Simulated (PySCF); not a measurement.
Caution: the highest occupied level lies above zero: the isolated polyanion is unbound against loss of an electron, or held by its Coulomb barrier alone, so the level follows the basis.

Delta-SCF ions had no search for a lower state. 

## [B9H9]2- (charge -2, multiplicity 1)

Calculation: ωB97X-D3(BJ)/def2-SVPD // PBE0-D3(BJ)/def2-SVPD (PySCF).

The HOMO is 0.62 eV and the vertical detachment energy (Delta-SCF) is -1.05 eV. The total energy is -6237.22 eV and the cost comes out as around 4 core-minutes (rough).

Bonded distances (Å): B1–B4 1.714, B1–B5 1.714, B1–B6 1.714, B1–B8 1.714, B1–H10 1.217, B2–B4 1.714, B2–B5 1.714, B2–B7 1.714, B2–B9 1.714, B2–H11 1.217, B3–B6 1.714, B3–B7 1.714, B3–B8 1.714, B3–B9 1.714, B3–H12 1.217, B4–B5 1.792, B4–B7 1.963, B4–B8 1.963, B4–H13 1.221, B5–B6 1.963, B5–B9 1.963, B5–H14 1.221, B6–B8 1.792, B6–B9 1.963, B6–H15 1.221, B7–B8 1.963, B7–B9 1.792, B7–H16 1.221, B8–H17 1.221, B9–H18 1.221. Bond angles (°): B4–B1–B5 63.0, B4–B1–B6 101.7, B4–B1–B8 69.9, B4–B1–H10 129.2, B5–B1–B6 69.9, B5–B1–B8 101.7, B5–B1–H10 129.2, B6–B1–B8 63.0, B6–B1–H10 129.2, B8–B1–H10 129.2, B4–B2–B5 63.0, B4–B2–B7 69.9, B4–B2–B9 101.7, B4–B2–H11 129.2, B5–B2–B7 101.7, B5–B2–B9 69.9, B5–B2–H11 129.2, B7–B2–B9 63.0, B7–B2–H11 129.2, B9–B2–H11 129.2, B6–B3–B7 101.7, B6–B3–B8 63.0, B6–B3–B9 69.9, B6–B3–H12 129.2, B7–B3–B8 69.9, B7–B3–B9 63.0, B7–B3–H12 129.2, B8–B3–B9 101.7, B8–B3–H12 129.2, B9–B3–H12 129.2, B1–B4–B2 112.9, B1–B4–B5 58.5, B1–B4–B7 105.1, B1–B4–B8 55.1, B1–B4–H13 119.9, B2–B4–B5 58.5, B2–B4–B7 55.1, B2–B4–B8 105.1, B2–B4–H13 119.9, B5–B4–B7 90.0, B5–B4–B8 90.0, B5–B4–H13 135.4, B7–B4–B8 60.0, B7–B4–H13 127.5, B8–B4–H13 127.5, B1–B5–B2 112.9, B1–B5–B4 58.5, B1–B5–B6 55.1, B1–B5–B9 105.1, B1–B5–H14 119.9, B2–B5–B4 58.5, B2–B5–B6 105.1, B2–B5–B9 55.1, B2–B5–H14 119.9, B4–B5–B6 90.0, B4–B5–B9 90.0, B4–B5–H14 135.4, B6–B5–B9 60.0, B6–B5–H14 127.4, B9–B5–H14 127.4, B1–B6–B3 112.9, B1–B6–B5 55.1, B1–B6–B8 58.5, B1–B6–B9 105.1, B1–B6–H15 119.9, B3–B6–B5 105.1, B3–B6–B8 58.5, B3–B6–B9 55.1, B3–B6–H15 119.9, B5–B6–B8 90.0, B5–B6–B9 60.0, B5–B6–H15 127.5, B8–B6–B9 90.0, B8–B6–H15 135.4, B9–B6–H15 127.4, B2–B7–B3 112.9, B2–B7–B4 55.1, B2–B7–B8 105.1, B2–B7–B9 58.5, B2–B7–H16 119.9, B3–B7–B4 105.1, B3–B7–B8 55.1, B3–B7–B9 58.5, B3–B7–H16 119.9, B4–B7–B8 60.0, B4–B7–B9 90.0, B4–B7–H16 127.5, B8–B7–B9 90.0, B8–B7–H16 127.5, B9–B7–H16 135.4, B1–B8–B3 112.9, B1–B8–B4 55.1, B1–B8–B6 58.5, B1–B8–B7 105.1, B1–B8–H17 119.9, B3–B8–B4 105.1, B3–B8–B6 58.5, B3–B8–B7 55.1, B3–B8–H17 119.9, B4–B8–B6 90.0, B4–B8–B7 60.0, B4–B8–H17 127.4, B6–B8–B7 90.0, B6–B8–H17 135.4, B7–B8–H17 127.5, B2–B9–B3 112.9, B2–B9–B5 55.1, B2–B9–B6 105.1, B2–B9–B7 58.5, B2–B9–H18 119.9, B3–B9–B5 105.1, B3–B9–B6 55.1, B3–B9–B7 58.5, B3–B9–H18 119.9, B5–B9–B6 60.0, B5–B9–B7 90.0, B5–B9–H18 127.5, B6–B9–B7 90.0, B6–B9–H18 127.5, B7–B9–H18 135.4.
Charge -2, spin multiplicity 1.
